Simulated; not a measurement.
All-electron atom: the californium ion Cf84+ in [He] 2s2 2p4 3s2 3p4 (not the ground configuration).

Calculated with a radial shooting solver on a logarithmic mesh with Libxc functionals: Dirac Kohn-Sham, AM05, spin-unpolarised, spherical densities, finite nucleus; open shells are shared between the two j in proportion to 2j + 1; Fermi nuclear charge, rms radius 5.84 fm (estimated from 0.836 A^(1/3) + 0.57 fm).

Energy parts (Ry):
part                        energy
total                  -43588.5664
kinetic                 59355.0208
electron-nucleus      -105402.5758
Hartree                  2860.4392
exchange-correlation     -401.4506

Orbitals (lengths in bohr, moments of r in powers of bohr; <r^-3> diverges for s and p1/2):
\begin{tabular}{lrrrr}
orbital & occ. & eigenvalue (Ry) & <r^2> & <r^-3> \\ \hline
1s1/2 & 2 & -10606.81 & 0.0002178 & - \\
2s1/2 & 2 & -2528.910 & 0.003076 & - \\
2p1/2 & 1.33333 & -2483.098 & 0.002069 & - \\
2p3/2 & 2.66667 & -2080.732 & 0.003147 & 46660 \\
3s1/2 & 2 & -1015.153 & 0.01777 & - \\
3p1/2 & 1.33333 & -997.7327 & 0.01549 & - \\
3p3/2 & 2.66667 & -886.7630 & 0.01991 & 14280 \\
\end{tabular}

The highest occupied level is 3p3/2 at -12065.0 eV. The electron density at the nucleus is 1.015e+07 e/bohr^3. Summed over all electrons, <r^2> = 0.1270 bohr^2, which gives a Langevin (diamagnetic) susceptibility term of -0.101 x 10^-6 cm^3/mol.

Timing: the calculation behind this needed 0.05 s (wall time) on one thread (processor not recorded).
